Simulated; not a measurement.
Results of a calculation; reference values are marked as such.
Species: No3+. Configuration: [Rn] 5f12 6f1 (not the ground configuration).

Level of theory: Dirac Kohn-Sham, HCTH/407, spin-unpolarised, spherical densities, finite nucleus; open shells are shared between the two j in proportion to 2j + 1; Fermi nuclear charge, rms radius 5.9 fm (estimated from 0.836 A^(1/3) + 0.57 fm) (a radial shooting solver on a logarithmic mesh with Libxc functionals).

Energy parts (eV):
part                       energy
total                 -1000679.64
kinetic                1306582.58
electron-nucleus      -2655023.77
Hartree                 364078.32
exchange-correlation    -16316.77

Orbitals (lengths in bohr, moments of r in powers of bohr; <r^-3> diverges for s and p1/2; r(90%) holds 90 % of the orbital's charge):
[
 {"orbital": "1s1/2", "occ.": "2", "eigenvalue (eV)": "-149474.9", "r(90%)": "0.0218", "<r>": "0.01163", "<r^4>": "1.110e-07", "<r^-3>": "-", "small-component weight": "1.63e-01"},
 {"orbital": "2s1/2", "occ.": "2", "eigenvalue (eV)": "-29130.15", "r(90%)": "0.0765", "<r>": "0.04785", "<r^4>": "0.00001419", "<r^-3>": "-", "small-component weight": "3.92e-02"},
 {"orbital": "2p1/2", "occ.": "2", "eigenvalue (eV)": "-28250.82", "r(90%)": "0.0654", "<r>": "0.03805", "<r^4>": "7.780e-06", "<r^-3>": "-", "small-component weight": "3.96e-02"},
 {"orbital": "2p3/2", "occ.": "4", "eigenvalue (eV)": "-21766.82", "r(90%)": "0.0810", "<r>": "0.04973", "<r^4>": "0.00001797", "<r^-3>": "51770", "small-component weight": "3.18e-02"},
 {"orbital": "3s1/2", "occ.": "2", "eigenvalue (eV)": "-7619.846", "r(90%)": "0.186", "<r>": "0.1253", "<r^4>": "0.0005040", "<r^-3>": "-", "small-component weight": "1.37e-02"},
 {"orbital": "3p1/2", "occ.": "2", "eigenvalue (eV)": "-7204.487", "r(90%)": "0.178", "<r>": "0.1168", "<r^4>": "0.0004167", "<r^-3>": "-", "small-component weight": "1.37e-02"},
 {"orbital": "3p3/2", "occ.": "4", "eigenvalue (eV)": "-5670.010", "r(90%)": "0.207", "<r>": "0.1377", "<r^4>": "0.0007638", "<r^-3>": "13450", "small-component weight": "1.14e-02"},
 {"orbital": "3d3/2", "occ.": "4", "eigenvalue (eV)": "-5015.696", "r(90%)": "0.184", "<r>": "0.1180", "<r^4>": "0.0004696", "<r^-3>": "2423", "small-component weight": "1.13e-02"},
 {"orbital": "3d5/2", "occ.": "6", "eigenvalue (eV)": "-4725.124", "r(90%)": "0.191", "<r>": "0.1239", "<r^4>": "0.0005537", "<r^-3>": "1741", "small-component weight": "1.08e-02"},
 {"orbital": "4s1/2", "occ.": "2", "eigenvalue (eV)": "-2082.701", "r(90%)": "0.387", "<r>": "0.2699", "<r^4>": "0.009728", "<r^-3>": "-", "small-component weight": "5.17e-03"},
 {"orbital": "4p1/2", "occ.": "2", "eigenvalue (eV)": "-1886.936", "r(90%)": "0.386", "<r>": "0.2664", "<r^4>": "0.009601", "<r^-3>": "-", "small-component weight": "5.08e-03"},
 {"orbital": "4p3/2", "occ.": "4", "eigenvalue (eV)": "-1466.017", "r(90%)": "0.441", "<r>": "0.3058", "<r^4>": "0.01637", "<r^-3>": "3762", "small-component weight": "4.19e-03"},
 {"orbital": "4d3/2", "occ.": "4", "eigenvalue (eV)": "-1157.120", "r(90%)": "0.442", "<r>": "0.2988", "<r^4>": "0.01615", "<r^-3>": "650.6", "small-component weight": "3.97e-03"},
 {"orbital": "4d5/2", "occ.": "6", "eigenvalue (eV)": "-1083.155", "r(90%)": "0.457", "<r>": "0.3100", "<r^4>": "0.01855", "<r^-3>": "453.1", "small-component weight": "3.77e-03"},
 {"orbital": "4f5/2", "occ.": "6", "eigenvalue (eV)": "-675.4921", "r(90%)": "0.447", "<r>": "0.2915", "<r^4>": "0.01676", "<r^-3>": "118.8", "small-component weight": "3.43e-03"},
 {"orbital": "4f7/2", "occ.": "8", "eigenvalue (eV)": "-654.6608", "r(90%)": "0.454", "<r>": "0.2968", "<r^4>": "0.01789", "<r^-3>": "109.5", "small-component weight": "3.35e-03"},
 {"orbital": "5s1/2", "occ.": "2", "eigenvalue (eV)": "-514.7632", "r(90%)": "0.769", "<r>": "0.5455", "<r^4>": "0.1547", "<r^-3>": "-", "small-component weight": "1.83e-03"},
 {"orbital": "5p1/2", "occ.": "2", "eigenvalue (eV)": "-432.3988", "r(90%)": "0.795", "<r>": "0.5600", "<r^4>": "0.1762", "<r^-3>": "-", "small-component weight": "1.72e-03"},
 {"orbital": "5p3/2", "occ.": "4", "eigenvalue (eV)": "-321.0260", "r(90%)": "0.912", "<r>": "0.6420", "<r^4>": "0.3043", "<r^-3>": "988.6", "small-component weight": "1.38e-03"},
 {"orbital": "5d3/2", "occ.": "4", "eigenvalue (eV)": "-200.2584", "r(90%)": "1.01", "<r>": "0.6967", "<r^4>": "0.4533", "<r^-3>": "148.2", "small-component weight": "1.16e-03"},
 {"orbital": "5d5/2", "occ.": "6", "eigenvalue (eV)": "-183.7879", "r(90%)": "1.05", "<r>": "0.7241", "<r^4>": "0.5300", "<r^-3>": "101.0", "small-component weight": "1.08e-03"},
 {"orbital": "5f5/2", "occ.": "5.14286", "eigenvalue (eV)": "-49.1803", "r(90%)": "1.49", "<r>": "0.9571", "<r^4>": "2.245", "<r^-3>": "15.72", "small-component weight": "6.42e-04"},
 {"orbital": "5f7/2", "occ.": "6.85714", "eigenvalue (eV)": "-46.5512", "r(90%)": "1.54", "<r>": "0.9831", "<r^4>": "2.531", "<r^-3>": "14.09", "small-component weight": "6.12e-04"},
 {"orbital": "6s1/2", "occ.": "2", "eigenvalue (eV)": "-103.7242", "r(90%)": "1.67", "<r>": "1.179", "<r^4>": "3.413", "<r^-3>": "-", "small-component weight": "4.64e-04"},
 {"orbital": "6p1/2", "occ.": "2", "eigenvalue (eV)": "-77.9235", "r(90%)": "1.84", "<r>": "1.290", "<r^4>": "5.066", "<r^-3>": "-", "small-component weight": "3.85e-04"},
 {"orbital": "6p3/2", "occ.": "4", "eigenvalue (eV)": "-58.8422", "r(90%)": "2.18", "<r>": "1.524", "<r^4>": "9.916", "<r^-3>": "160.1", "small-component weight": "2.75e-04"},
 {"orbital": "6f5/2", "occ.": "0.428571", "eigenvalue (eV)": "-11.7273", "r(90%)": "6.42", "<r>": "4.358", "<r^4>": "687.4", "<r^-3>": "0.4412", "small-component weight": "3.02e-05"},
 {"orbital": "6f7/2", "occ.": "0.571429", "eigenvalue (eV)": "-11.6532", "r(90%)": "6.48", "<r>": "4.403", "<r^4>": "711.7", "<r^-3>": "0.4252", "small-component weight": "3.03e-05"}
]

The highest occupied level is 6f7/2 at -11.653 eV. The density falls to 0.001 e/bohr^3 at r = 4.50 bohr.

Time and hardware: the calculation behind this took 0.37 s (wall time) on one thread (processor not recorded).
